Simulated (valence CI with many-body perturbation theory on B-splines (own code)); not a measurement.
# Rg LXXXIX: calculated level list

Calculated by valence CI with perturbative core correlation (CI+MBPT): five valence electrons over a frozen Dirac-Fock core [Ar], a basis of 7 s, 7 p, 8 d, 6 f, 4 g, 1 h functions for each j, with the one-electron correlation potential Σ1, the two-electron term Σ2, the three-electron term Σ3, Breit, model QED; selected CI, second order for the rest, scaled by the run's own slope (own B-spline code, finite nucleus).

No measured spectrum was set against this ion. As an estimate, large intervals hold to a few tenths of a per cent, small ones and those within an open d or f shell to about a per cent. Excitations out of the core, of the other parity, are not computed and may begin above about 438 eV (a cautious bound); beyond it only levels of the ground parity were kept, without lifetimes. Only levels of the ground parity were solved; by the run's estimate the other parity begins above the list, which can be wrong where configurations are misplaced. The start configuration was taken from a lighter ion of the sequence.

Levels 1 to 10 of 10, with energies above the lowest level, (3d3/2^4 3d5/2) J=5/2. "Leading %" is the weight of the configuration and term that name the level; weights of strongly mixed levels are sums over their largest components and can fall short. In the jj column 3d3/2^4 stands for four electrons in 3d with j = 3/2.

| No. | Configuration | Term | J | E (Ry) | Leading % | Second component | g | Leading jj |
| --- | --- | --- | --- | --- | --- | --- | --- | --- |
| 1 | 3d⁵ | ²D | 5/2 | 0.000 | 29 | 22 % 3d⁵ ²F | 1.188 | 3d3/2^4 3d5/2 (100 %) |
| 2 | 3d⁵ | ⁴P | 5/2 | 33.546 | 27 | 26 % 3d⁵ ⁶S | 1.283 | 3d3/2^3 3d5/2^2 (100 %) |
| 3 | 3d⁵ | ²H | 11/2 | 34.564 | 49 | 26 % 3d⁵ ⁴G | 1.065 | 3d3/2^3 3d5/2^2 (100 %) |
| 4 | 3d⁵ | ⁴G | 7/2 | 34.708 | 28 | 28 % 3d⁵ ²F | 1.144 | 3d3/2^3 3d5/2^2 (100 %) |
| 5 | 3d⁵ | ⁴D | 3/2 | 35.165 | 36 | 24 % 3d⁵ ⁴P | 1.070 | 3d3/2^3 3d5/2^2 (100 %) |
| 6 | 3d⁵ | ²G | 9/2 | 35.520 | 40 | 22 % 3d⁵ ⁴F | 1.104 | 3d3/2^3 3d5/2^2 (100 %) |
| 7 | 3d⁵ | ²D | 5/2 | 36.179 | 44 | 22 % 3d⁵ ²F | 1.100 | 3d3/2^3 3d5/2^2 (100 %) |
| 8 | 3d⁵ | ²G | 7/2 | 36.642 | 39 | 38 % 3d⁵ ²F | 1.037 | 3d3/2^3 3d5/2^2 (100 %) |
| 9 | 3d⁵ | ²S | 1/2 | 37.085 | 39 | 28 % 3d⁵ ⁴P | 1.637 | 3d3/2^3 3d5/2^2 (100 %) |
| 10 | 3d⁵ | ²D | 3/2 | 39.360 | 69 | 13 % 3d⁵ ⁴F | 0.800 | 3d3/2^3 3d5/2^2 (100 %) |

The ionisation energy to 3d⁴ ³P0 of the next ion comes out as 13089 eV. All 10 levels together are meant to be complete up to 32.167 Ry.

Cost: the run behind this needed 33 s of wall time on one thread of Intel Xeon at 2.3 GHz. The host was shared with other jobs, which can slow a run.
